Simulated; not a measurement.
Reactions of C₂H₃GaS (`C#[C][GaH][SH]`).

Computed with an electronic-structure code on PBE0-D4/def2-TZVP structures; ΔE is electronic, products minus reactants. CCSD(T)/CBS is the MP2 limit (def2-TZVPP, def2-QZVPP) plus CCSD(T) − MP2 in def2-TZVPP, frozen cores. This one scheme is used for every species. Functionals use def2-TZVPP. Elements past krypton have def2 core potentials. For Ga, Sn outer-core shells are correlated without core-valence functions, which leaves a few kJ/mol of doubt a bond. Scalar relativity is left out up to krypton. Each species was taken in one conformer, which may not be the lowest.

```tsv
reaction	r2SCAN-D4 (eV)	PBE0-D4 (eV)	HF/CBS(def2) (eV)	CCSD/CBS(def2) (eV)
`C#[C][GaH][SH]` + H–F → `[F][GaH][SH]` + `C#C`	-0.60	-0.50	-0.69	-0.49
`C#[C][GaH][SH]` + HCl → `[SH][GaH][Cl]` + `C#C`	-0.87	-0.86	-0.98	-0.85
`C#[C][GaH][SH]` + `[NH2][SnH2][OH]` → `C#C[O][SnH2][NH2]` + `[SH][GaH2]`	0.82	0.79	0.94	1.07
`C#[C][GaH][SH]` + `CC=C=O` → `C#[C][GaH][CH3]` + `O=C=CS`	1.21	1.19	1.29	1.20
`C#[C][GaH][SH]` + `[CH3][GaH][Cl]` → `[CH3][GaH][SH]` + `C#[C][GaH][Cl]`	0.07	0.07	0.06	0.06
`C#[C][GaH][SH]` + `[NH2][SnH3]` → `C#C[NH][SnH3]` + `[SH][GaH2]`	0.72	0.67	0.78	0.89
`C#[C][GaH][SH]` + `OC(F)(F)F` → `[OH][GaH][SH]` + `C#CC(F)(F)F`	0.01	0.05	0.18	0.01
`C#[C][GaH][SH]` + CH₃NH₂ → `C[NH][GaH][SH]` + `C#C`	-0.02	0.00	0.05	-0.05
`C#[C][GaH][SH]` + `FC(F)(F)[SiH3]` → `[SiH3][GaH][SH]` + `C#CC(F)(F)F`	0.25	0.17	0.42	0.35
```

Task: Give the CCSD(T)/CBS values in the same order. (Best estimate.)

Result: the program gave: -0.46, -0.82, 1.07, 1.19, 0.06, 0.91, 0.00, -0.05, 0.35 eV.

Largest T1 diagnostic: 0.016, for `O=C=CS`.

Wall-clock times of runs on species here (2 to 10 atoms): PBE0-D4/def2-TZVPP single point (24 runs), 0.15 to 4 s each; PBE0-D4/def2-TZVP vibrational analysis (23 runs), 1.2 s to 2.9 min each. They ran on 2 to 4 threads of various Arm Neoverse and Intel Xeon processors (where recorded). Some hosts were shared, so the times are rough. The program was a development build.
